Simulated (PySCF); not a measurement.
The aim was a calculation of C2H7O (SMILES C[OH+]C), charge +1, singlet, at a GFN2-xTB geometry with B3LYP/def2-SVP run with PySCF.

PySCF was given this input:
```python
from pyscf import gto, scf, dft

mol = gto.Mole()
mol.atom = '''
    C    -0.002231    1.216252   -0.237157
    O     0.062536   -0.002934    0.545532
    C     0.018553   -1.212997   -0.252606
    H     0.037133    2.060339    0.449885
    H     0.874227    1.243769   -0.883843
    H    -0.908753    1.263320   -0.841643
    H     0.072429   -2.064957    0.423650
    H    -0.887096   -1.267878   -0.857741
    H     0.895283   -1.217288   -0.899494
    H    -0.681439   -0.013357    1.183507
'''
mol.basis = 'def2-svp'
mol.charge = 1
mol.spin = 0
mol.verbose = 5
mol.build()

mf = dft.RKS(mol)
mf.xc = 'b3lyp'
mf.kernel
print('E =', mf.e_tot)
```

The log (banner, timings and long lists left out):

```
[INPUT]  8 H     -0.887096000000  -1.267878000000  -0.857741000000 AA   -1.676368486197  -2.395942179361  -1.620895575811 Bohr   0.0
[INPUT]  9 H      0.895283000000  -1.217288000000  -0.899494000000 AA    1.691839673979  -2.300340934720  -1.699797310690 Bohr   0.0
[INPUT] 10 H     -0.681439000000  -0.013357000000   1.183507000000 AA   -1.287733080597  -0.025241071846   2.236504096506 Bohr   0.0
[INPUT] ---------------- BASIS SET ----------------
[INPUT] l, kappa, [nprim/nctr], expnt,             c_1 c_2 ...
[INPUT] C
[INPUT] 0    0    [5    /1   ]  1238.4016938      0.0054568832082
                                186.29004992      0.040638409211
                                42.251176346      0.18025593888
                                11.676557932      0.46315121755
                                3.5930506482      0.44087173314
[INPUT] 0    0    [1    /1   ]  0.40245147363        1
[INPUT] 0    0    [1    /1   ]  0.13090182668        1
[INPUT] 1    0    [3    /1   ]  9.4680970621      0.038387871728
                                2.0103545142      0.21117025112
                                0.54771004707     0.51328172114
[INPUT] 1    0    [1    /1   ]  0.15268613795        1
[INPUT] 2    0    [1    /1   ]  0.8                  1
[INPUT] O
[INPUT] 0    0    [5    /1   ]  2266.1767785      -0.0053431809926
                                340.87010191      -0.03989003923
                                77.363135167      -0.17853911985
                                21.47964494       -0.46427684959
                                6.6589433124      -0.44309745172
[INPUT] 0    0    [1    /1   ]  0.80975975668        1
[INPUT] 0    0    [1    /1   ]  0.25530772234        1
[INPUT] 1    0    [3    /1   ]  17.721504317      0.043394573193
                                3.863550544       0.23094120765
                                1.0480920883      0.51375311064
[INPUT] 1    0    [1    /1   ]  0.27641544411        1
[INPUT] 2    0    [1    /1   ]  1.2                  1
[INPUT] H
[INPUT] 0    0    [3    /1   ]  13.010701         0.019682158
                                1.9622572         0.13796524
                                0.44453796        0.47831935
[INPUT] 0    0    [1    /1   ]  0.12194962           1
[INPUT] 1    0    [1    /1   ]  0.8                  1

nuclear repulsion = 91.1915551009812
number of shells = 39
number of NR pGTOs = 121
number of NR cGTOs = 77
basis = def2-svp
ecp = {}
E = 0
```

Diagnose this run.

mf.kernel was named but not called. No SCF is run; the script ends without an error and prints an energy of 0. Mend: mf.kernel().
```diff
 mf.xc = 'b3lyp'
-mf.kernel
-print('E =', mf.e_tot)
+mf.kernel()
```
The mended run converges to -155.22022 Eh.
